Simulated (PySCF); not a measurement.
Someone meant to run PySCF with PBE/6-31G*, TDA on C2H5Si, charge +1, singlet, geometry from GFN2-xTB (a state made from the parent by changing its charge).

The PySCF input:
```python
from pyscf import gto, scf, dft, tdscf

mol = gto.M(
    atom='''
C     1.814314   -0.109253    0.207640
Si    0.091432   -0.008219    0.006814
C    -1.750949    0.109995   -0.194257
H     2.274196   -0.882756    0.810563
H     2.487443    0.584989   -0.280456
H    -2.061149    1.150940   -0.350852
H    -2.094196   -0.479873   -1.054895
H    -2.266533   -0.262689    0.699941
''',
    basis='6-31g*',
    charge=1,
    spin=0,
    verbose=3,
)

mf = dft.RKS(mol)
mf.xc = 'pbe'
mf.kernel()
td = mf.TDA()
td.nstates = 5
td.analyze()
td.kernel()
```

It wrote (shortened):

```
converged SCF energy = -368.051223587286
Traceback (most recent call last):
  File "input.py", line 25, in <module>
  File "site-packages/pyscf/tdscf/rhf.py", line 416, in analyze
TypeError: unsupported operand type(s) for *: 'NoneType' and 'float'
```

Question: Diagnose this run.

Answer: td.analyze() was called ahead of td.kernel(). The run stops with an error: `TypeError: unsupported operand type(s) for *: 'NoneType' and 'float'`. Mend: kernel first.
```diff
 td.nstates = 5
+td.kernel()
 td.analyze()
-td.kernel()
```
The mended run converges to -368.05122 Eh.
